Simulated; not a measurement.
Input:

Input:
```yaml
crystal:
  periodic: [false, false, false]
  atoms:
    - {symbol: Zn, position_ang: [-0.00000000, -0.00000000, -0.74981373]}
    - {symbol: Cl, position_ang: [0.00000000, 0.00000000, 1.32320071]}
basis:
  gaussian:
    orbitals: def2-TZVP
hamiltonian:
  xc: {name: PBE0}
total_charge: 1
relax: {f_tol: 0.003, max_steps: 100}
```

### Question
What final total energy does it print?

### Answer
-2238.90170 Eh (PBE0/def2-TZVP). The basis has 85 functions.
